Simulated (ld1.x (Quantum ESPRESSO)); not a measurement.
**lanthanum: PAW pseudisation with PBE, scalar-relativistic reference atom.**

lanthanum (La), PAW, made with ld1.x (Quantum ESPRESSO) 7.5 (PBE, scalar-relativistic). Core [Kr] 4d10, reference 4f0 5s2 5p6 5d1 6s2 6p0. Waves: 5s (bound): rcut 2.05, rcutus 2.55 bohr; 6s (bound): rcut 2.05, rcutus 2.55 bohr; 5p (bound): rcut 2.90, rcutus 3.40 bohr; 6p (bound, empty): rcut 2.90, rcutus 3.40 bohr; 5d (bound): rcut 3.70, rcutus 4.25 bohr; 5d channel at 1.05 Ry: rcut 3.70, rcutus 4.25 bohr; 4f (bound, empty): rcut 0.52, rcutus 0.56 bohr; 4f channel at 0.1 Ry: rcut 0.52, rcutus 0.56 bohr. Local part: all-electron potential smoothed inside 4.25 bohr (lloc = -1). Core correction: Bessel-smoothed model core inside 0.45 bohr. Augmentation charge: PSQ, inside the norm-conserving radii.

Calculated quality:

| Property | Result |
| --- | --- |
| Cutoffs needed | 12 Ry and 18 Ry (the cutoffs (Ry, on a coarse ladder) from which the occupation-weighted sum of valence levels, in a spherical-Bessel basis at the reference potential, stays within 10 and 1 mRy of its value at 400 Ry) The cutoffs count occupied waves only; the empty 4f level needs over 300 Ry at the loose tolerance. |
| Ghost test | no extra level below or beside the all-electron valence levels (s, p, d, f tested) (spherical-Bessel basis up to 400 Ry, 20 bohr box) |
| Configuration tests | test run stopped at test 1 of 7 (negative rho) |
| Lowest eigenvalue of the overlap operator | 0.05 (p channel) |
| Density cutoff estimated by the generator | 2134 Ry |

Generation and tests took about 2.9 s on one core of a shared server CPU.
